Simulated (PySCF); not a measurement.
H6AlNO2Si (SMILES N[SiH2][Al]([OH])[OH]), singlet, geometry from GFN2-xTB (such geometries of metal compounds can be far from the true shape), with bond 10-4 at 1.4 times its length.

PySCF was given this input:
```python
from pyscf import gto, scf, mcscf
import numpy

mol = gto.Mole()
mol.atom = '''
    Si   -1.17565347   -0.68855379    0.55945541
    N    -2.52475509    0.33592329    0.16271724
    Al    0.96914767    0.12321716   -0.20549414
    O     2.25854354   -0.86494467    0.11050437
    O     0.96076668    1.58983689   -0.97929405
    H    -1.31289711   -0.81453198    2.02432000
    H    -1.59722231   -1.98015576   -0.01877435
    H    -2.75316923    0.43748476   -0.81347275
    H    -2.55275236    1.24588428    0.59468594
    H     3.29616940   -1.65176078    0.35910264
    H     0.99536890    2.42560421   -1.42448855
'''
mol.basis = 'sto-3g'
mol.verbose = 4
mol.build()

mf = scf.RHF(mol)
mf.kernel()
mc = mcscf.CASSCF(mf, 4, 4)
mc.kernel()
occ = numpy.linalg.eigvalsh(mc.fcisolver.make_rdm1(mc.ci, mc.ncas, mc.nelecas))[::-1]
ss = mc.fcisolver.spin_square(mc.ci, mc.ncas, mc.nelecas)[0]
print('natural occupations', occ.round(4), ' <S^2>', round(ss, 4))
```

Question: What is the computed nuclear repulsion energy (CASSCF(4,4)/STO-3G (PySCF))?

Answer: 272.7030 Eh

Question: What is the computed SCF-reference HOMO-LUMO gap (CASSCF(4,4)/STO-3G)?

Answer: 13.69 eV

Question: Predict the number of basis functions from CASSCF(4,4)/STO-3G.

Answer: 39

Question: Give the SCF-reference Mulliken (on the basis functions themselves) charges in atom order at the level CASSCF(4,4)/STO-3G.

Answer: Si1 0.54, N2 -0.60, Al3 1.05, O4 -0.54, O5 -0.63, H6 -0.18, H7 -0.18, H8 0.13, H9 0.13, H10 0.10, H11 0.19

Question: Estimate the SCF-reference dipole moment that CASSCF(4,4)/STO-3G returns for this input.

Answer: 3.12 D
